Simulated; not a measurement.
Basis-set series for C₂H₃BFN (`F/C=C1/BN1`). Total charge 0; spin multiplicity 1. The geometry is a stationary point of PBE0-D4/def2-TZVP.

Z-matrix (Å, degrees):
```
C
C 1 1.315
F 1 1.355 2 121.1
H 1 1.080 2 125.2 3 180.0
N 2 1.409 1 137.7 3 0.0
B 2 1.509 1 166.7 3 180.0
H 5 1.005 2 136.2 1 0.0
H 6 1.180 2 156.9 1 0.0
```

```
functional       basis  functions  energy (Eh)  HOMO (eV)  LUMO (eV)
   PBE0-D4  def2-TZVPP        197   -257.21656      -6.25      -0.60
   PBE0-D4  def2-QZVPP        375   -257.23088      -6.29      -0.67
   ωB97M-V  def2-TZVPP        197   -257.41592      -8.46       1.36
   ωB97M-V  def2-QZVPP        375   -257.42917      -8.50       1.16
```

(1) Give the rows for def2-SVP. (Estimate.)

## Answers

(1) The calculation gave: 
```
functional     basis  functions  energy (Eh)  HOMO (eV)  LUMO (eV)
   PBE0-D4  def2-SVP         85   -256.92120      -6.13      -0.36
   ωB97M-V  def2-SVP         85   -257.11140      -8.32       1.77
```

Positive LUMOs are unbound and depend on the basis.

Results of the Gaussian-basis code of the program.

Wall times of runs on this molecule (8 atoms): PBE0-D4/def2-SVP single point, 0.75 s; PBE0-D4/def2-QZVPP single point, 4.9 s; wB97M-V/def2-TZVPP single point, 8 s; PBE0-D4/def2-TZVP vibrational analysis, 95 s. They ran on 2 threads of Intel Xeon Platinum 8488C. The hosts were shared with other jobs. The program was a development build.
